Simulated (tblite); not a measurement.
Computed values, GFN2-xTB/tblite, gas phase, harmonic and unscaled. Errors from tens to a few hundred cm⁻¹ against measured bands are possible. Modes of hydrogen on silicon can be 10 to 20 % off. One conformer each. Thermal functions are those of the rigid rotor and harmonic oscillator, without mixing of conformers.

Question: Order these by their heat capacity Cp at 298.15 K, highest first (J/(mol K)).
A. `FC([Si]1([SiH2]O[SiH2]1)CC=C)=C`
B. `O=[N+]([O-])c1cccc(F)c1`
C. `C[C@@]12C[C@@H]1[C@H]2O[SiH3]`
D. `CCC/C=N/[SiH3]`

Answer: A (228.4), C (142.4), D (139.5), B (132.5).

```tsv
SMILES	atoms	mass (u)	symmetry number	modes under 300 cm⁻¹	ZPE (kJ/mol)	S translation (J/(mol K))	S rotation	S vibration	S	Cp
C=CC[Si]1(C(=C)F)[SiH2]O[SiH2]1	21	190.01	1	10	368.5	174.3	130.8	216.2	521.3	228.4
C[C@@]12C[C@@H]1[C@H]2O[SiH3]	17	114.05	1	6	344.6	167.9	117.4	95.0	380.3	142.4
CCC/C=N/[SiH3]	17	101.07	1	6	360.3	166.4	117.4	104.6	388.4	139.5
O=[N+]([O-])c1cccc(F)c1	14	141.02	1	4	240.8	170.6	123.4	81.0	375.0	132.5
```

Entropies and Cp are for 298.15 K and 1 bar.

Timing: 3 of the runs behind this (GFN2-xTB harmonic vibrations; inputs of 17 to 21 atoms) took 0.48 to 1.4 s of wall time each, on one thread of Arm Neoverse V1 or Intel Xeon at 2.7 GHz. The hosts were shared, so the times are rough.
